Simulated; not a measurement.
Reactions of C₆H₉N, SMILES `Cc1ccc(C)[nH]1`.

Isolated molecules relaxed with PBE0-D4/def2-TZVP; ΔE leaves out vibrations. CCSD(T)/CBS is the MP2 limit (def2-TZVPP, def2-QZVPP) plus CCSD(T) − MP2 in def2-TZVPP, frozen cores. This one scheme is used for every species. DFT in def2-TZVPP. For Mg outer-core shells are correlated without core-valence functions, which leaves a few kJ/mol of doubt a bond. One conformer a species, not always the lowest.

| reaction | ωB97M-V (kJ/mol) |
| --- | --- |
| `Cc1ccc(C)[nH]1` + `C=C(F)S` → `C=C(F)SC` + `Cc1ccc[nH]1` | 7 |
| `Cc1ccc(C)[nH]1` + `C[S][Mg][SH]` → `C[S][Mg][S]C` + `Cc1ccc[nH]1` | 46 |
| `Cc1ccc(C)[nH]1` + `COB(O)S` → `COB(S)OC` + `Cc1ccc[nH]1` | 64 |
| `Cc1ccc(C)[nH]1` + `CC[NH][AlH2]` → `CC[N](C)[AlH2]` + `Cc1ccc[nH]1` | 46 |

(1) Give the CCSD(T)/CBS values in the same order. (An estimate is asked.)

Largest T1 diagnostic: 0.012, for `C=C(F)S`.

## Answers

(1) Computed: 7, 44, 66, 47 kJ/mol.

Wall times of runs on species here: PBE0-D4/def2-TZVP vibrational analysis (7 runs), 66 s to 3.7 min each. They ran on 2 to 4 threads of various AMD EPYC, Arm Neoverse and Intel Xeon processors (where recorded), plus one NVIDIA H100 GPU for one of the runs. Some shared hosts and GPUs; development build.
